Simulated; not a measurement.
Reactions of C2H6MgO2 (`C[O][Mg][O]C`).

Program: an electronic-structure code. Geometries: PBE0-D4/def2-TZVP. ΔE: electronic, gas phase. CCSD(T)/CBS adds triple-zeta CCSD(T) − MP2 to the extrapolated MP2 energy (def2 sets, frozen cores). Elements past krypton have def2 core potentials. For Mg, Sc, Sn outer-core shells are correlated without core-valence functions, which leaves a few kJ/mol of doubt a bond. Scalar relativity is left out up to krypton. One conformer a species, not always the lowest.

**Question.** Order these by ΔE at CCSD(T)/CBS, lowest first. (An estimate is asked.)
A. `C[O][Mg][O]C` + `[SiH3][O][Sc]([Cl])[O][SiH3]` → `C[O][Mg][O][SiH3]` + `C[O][Sc]([Cl])[O][SiH3]`
B. `C[O][Mg][O]C` + `C[O][ZnH]` → `C[O][MgH]` + `C[O][Zn][O]C`
C. `C[O][Mg][O]C` + `[OH][Al]([SH])[SH]` → `C[O][Al]([SH])[SH]` + `C[O][Mg][OH]`
D. `C[O][Mg][O]C` + `[NH2][SnH3]` → `C[O][Mg][NH2]` + `C[O][SnH3]`
E. `C[O][Mg][O]C` + `O=CCS` → `C[O][Mg][SH]` + `COCC=O`

**Answer.** A (-6.1 kcal/mol), C (0.0 kcal/mol), E (+2.2 kcal/mol), D (+8.6 kcal/mol), B (+22.8 kcal/mol).

Largest T1 diagnostic: 0.017, for `C[O][ZnH]`.

Wall times of runs on species here: PBE0-D4/def2-TZVP vibrational analysis (15 runs), 50 s to 4.3 min each. They ran on 2 to 4 threads of various AMD EPYC, Arm Neoverse and Intel Xeon processors (where recorded), plus one NVIDIA H100 GPU for 2 of the runs. Some shared hosts and GPUs; development build.
